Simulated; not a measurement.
`F[SiH](Cl)C(F)(F)F` → `F[Si]Cl` + `FC(F)F` at 298.15 K and 1 bar (silylene formation by 1,1-elimination).

Gas-phase electronic energies from the program, PBE0-D4/def2-TZVP geometries. CCSD(T)/CBS is the MP2 limit (def2-TZVPP, def2-QZVPP) plus CCSD(T) − MP2 in def2-TZVPP, frozen cores. This one scheme is used for every species.

```csv
species,CCSD(T)/CBS energy (Eh),H − E (kJ/mol),S (J/(mol·K))
`F[SiH](Cl)C(F)(F)F`,-1186.79275,96.2,375.6
`F[Si]Cl`,-848.72390,21.7,275.4
`FC(F)F`,-338.02896,78.4,259.5
```

H − E and S are ideal-gas, rigid-rotor, harmonic terms from PBE0-D4/def2-TZVP, for one conformer and one mirror image of each species. 1 Eh = 2625.50 kJ/mol, R = 8.31446 J/(mol·K).

**Question.** By hand: ΔE, ΔH, ΔS and ΔG.

**Answer.** ΔE = (-848.72390) + (-338.02896) − (-1186.79275) = 0.03989 Eh = 104.7 kJ/mol. Δ(H − E) = 21.7 + 78.4 − 96.2 = 3.9, so ΔH = 108.6 kJ/mol. ΔS = 275.4 + 259.5 − 375.6 = 159.3 J/(mol·K). ΔG = 108.6 − 298.15 × (159.3)/1000 = 61.1 kJ/mol.

**Question.** By hand: the equilibrium constant, and the temperature at which ΔG would vanish if ΔH and ΔS stayed fixed.

**Answer.** log₁₀ K = −ΔG/(RT ln 10) = -10.7. ΔG = 0 at ΔH/ΔS = 682 K.

The number of gas molecules changes by +1, which sets the sign of ΔS. A doubt of 5 kJ/mol in ΔE shifts log₁₀ K by 0.9 here. Other conformers and mirror images would add mixing entropy, several J/(mol·K) or more a flexible species. Modes under 60 cm⁻¹, often nearly free rotors, make the harmonic entropy too high. These are equilibria of isolated gas molecules and say nothing of rates. Largest T1 diagnostic: 0.014 (customary marks: 0.02 for closed shells, 0.045 for open ones).

Wall-clock times of runs on species here (3 to 8 atoms): PBE0-D4/def2-TZVPP single point (3 runs), 0.65 to 4.1 s each on 2 to 4 threads; CCSD(T)/def2-QZVPP single point (2 runs), 2.8 to 44 s each on 2 to 4 threads, plus one NVIDIA H100 GPU for one of the runs. They ran on AMD EPYC 7R13 or Arm Neoverse V2 (where recorded). Some hosts and some GPUs were shared, and the program was a development build.
